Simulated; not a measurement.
Cost and result for the atomization energy of CH5OSSn (`C[O][SnH][SH]`) radical (9 atoms, 8 bonds).

```xyz
9

C     1.416    0.213    0.701
O     0.019    0.135    0.586
Sn   -0.836   -0.939   -0.837
S    -3.060   -0.001   -0.827
H     1.659    1.079    1.325
H     1.840   -0.676    1.185
H     1.918    0.349   -0.267
H    -0.036   -0.505   -2.329
H    -2.919    0.345    0.465
```

Charge 0, multiplicity 2. Correlated methods include outer-core shells of Sn, which these sets cover unevenly. Sn takes the def2 core potential. The structure was optimised at the PBE0-D4/def2-TZVP level. It is one conformer, not always the lowest. Program: an electronic-structure code. Hardware: A = 2 threads of an AMD EPYC 7R13 on a shared host; B = 2 threads of an AMD EPYC 7R13 on a shared host and a share of an NVIDIA H100 80 GB. Times are those of one run each, without the atoms' runs, and a repeat can differ threefold. Electronic energies, without spin–orbit coupling; frozen cores. CCSD(T)/CBS adds CCSD(T) − MP2 in def2-TZVPP to the MP2 limit, and its time is that of the two runs behind it. T1 = 0.018; ⟨S²⟩ of the reference is 0.76. With those shells the extrapolation isn't a true limit. B3LYP takes the VWN-RPA correlation (the form of Gaussian; ORCA's B3LYP/G).

CCSD(T)/CBS is a level of theory with its own doubt, some kJ/mol a heavy atom from the limit and from the frozen cores, so smaller differences don't rank the functionals.

```tsv
level	functions	wall time
PBE-D4/def2-TZVPP (with forces) [A]	224	8 s
PBE0-D4/def2-TZVPP [A]	224	11 s
B3LYP-D4/def2-TZVPP (with forces) [A]	224	11 s
r2SCAN-D4/def2-TZVPP (with forces) [A]	224	13 s
MP2/def2-QZVPP [B]	416	13 s
B2PLYP/def2-TZVPP [A]	224	14 s
CCSD(T)/def2-TZVPP [B]	224	17 s
ωB97X-V/def2-TZVPP [A]	224	21 s
ωB97M-V/def2-TZVPP (with forces) [A]	224	28 s
CCSD(T)/CBS(def2)	–	30 s
```

(1) What atomization energy does each give, and how far from CCSD(T)/CBS? (Estimate.)

## Answers

(1) Computed: 
```csv
level,atomization (kJ/mol),difference from CCSD(T)/CBS,per bond
PBE-D4/def2-TZVPP (with forces) [A],2877.8,50.6,6.3
PBE0-D4/def2-TZVPP [A],2806.4,-20.8,-2.6
B3LYP-D4/def2-TZVPP (with forces) [A],2813.9,-13.3,-1.7
r2SCAN-D4/def2-TZVPP (with forces) [A],2835.2,8.0,1.0
MP2/def2-QZVPP [B],2809.4,-17.8,-2.2
B2PLYP/def2-TZVPP [A],2771.9,-55.3,-6.9
CCSD(T)/def2-TZVPP [B],2736.1,-91.1,-11.4
ωB97X-V/def2-TZVPP [A],2830.5,3.3,0.4
ωB97M-V/def2-TZVPP (with forces) [A],2820.9,-6.3,-0.8
CCSD(T)/CBS(def2),2827.2,0.0,0.0
```

From PBE to PBE0 (25 % exact exchange), in def2-TZVPP and without D4, the atomization energy moves by −68.6 kJ/mol: exact exchange takes away binding that semilocal exchange gives to molecules. In def2-TZVPP, CCSD(T) changes the Hartree–Fock value by +796.8 kJ/mol (the triples alone add +51.6 kJ/mol) and MP2 changes it by +815.3 kJ/mol; breaking electron pairs costs correlation energy, which Hartree–Fock lacks. The D4 term adds +31.1 kJ/mol with B3LYP and +16.3 kJ/mol with PBE0; it sums over pairs of atoms, weighted by their polarisabilities, and B3LYP, whose exchange is more repulsive, gets the larger term.

Spin–orbit coupling would lower the free Sn atoms strongly, and the atomization energy with them, by more than many differences here. For some Ge, Se and Sn compounds the MP2-based and the directly extrapolated limit differ by 10 to 25 kJ/mol.
